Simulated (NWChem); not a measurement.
```json
[
 {"": "A", "SMILES": "Br[Se][SeH]", "formula": "HSe2Br", "geometry optimised at": "PBE0/def2-SVP"},
 {"": "B", "SMILES": "[Te]([SeH])[SeH]", "formula": "H2TeSe2", "geometry optimised at": "PBE-D3(BJ)/def2-SVP"},
 {"": "C", "SMILES": "[La]([Br])([F])[F]", "formula": "LaBrF2", "geometry optimised at": "PBE-D3(BJ)/def2-SVP"},
 {"": "D", "SMILES": "F[Se]F", "formula": "SeF2", "geometry optimised at": "PBE0-D3(BJ)/def2-TZVP"}
]
```

### Question
Rank by vertical ionisation energy (ΔSCF), lowest first, as NWChem gives it at BHandHLYP/def2-SVP; def2 core potentials past Kr. Flexible species stand in one conformer each, which need not be the lowest.

### Answer
B (8.65 eV), A (9.14 eV), D (10.09 eV), C (10.32 eV)
